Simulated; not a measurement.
The numbers below are computed, except where a source is named.
The mendelevium ion Md56+, 45 electrons, occupied as [Kr] 4d9. Code: a radial shooting solver on a logarithmic mesh with Libxc functionals. Model: Dirac Kohn-Sham, relativistic LDA (MacDonald-Vosko exchange, VWN5 correlation), spin-unpolarised, spherical densities, finite nucleus; open shells fill j = l - 1/2 first; Fermi nuclear charge, rms radius 5.89 fm (estimated from 0.836 A^(1/3) + 0.57 fm).

Normalised radial functions P(r) = r R(r) (large component), r in bohr:

```
   r/bohr * 4s1/2, o 4d3/2 (the largest magnitude, 2.31, reaches the edge; | marks zero, & curves that meet)
 0.001845                             o      *
 0.002346                             o      *
 0.002958                             o       *
 0.003761                             o       *
 0.004781                             o       *
 0.006078                             o      *
 0.007665                             o     *
 0.009744                             |o  *
  0.01239                             |&
  0.01575                          *  | o
  0.02002                      *      |  o
  0.02525                  *          |   o
  0.03209                 *           |      o
   0.0408                    *        |         o
  0.05186                          *  |            o
  0.06541                             |      *        o
  0.08315                             |              *o
   0.1057                             |           o   *
   0.1344                             | o    *
   0.1708                  o*         |
   0.2154     * o                     |
   0.2739  * o                        |
   0.3482         o*                  |
   0.4426                  o  *       |
   0.5582                         o * |
   0.7096                            o*
    0.902                             &
```

4s1/2: eigenvalue -4572.9 eV, 3 radial nodes at r = 0.0130, 0.0555, 0.149 bohr, <r> = 0.259 bohr, 90 % of the charge inside 0.369 bohr. 4d3/2: eigenvalue -3644.5 eV, 1 radial node at r = 0.139 bohr, <r> = 0.272 bohr, 90 % of the charge inside 0.397 bohr.

The calculation behind this took 0.08 s of wall time on one thread (processor not recorded).
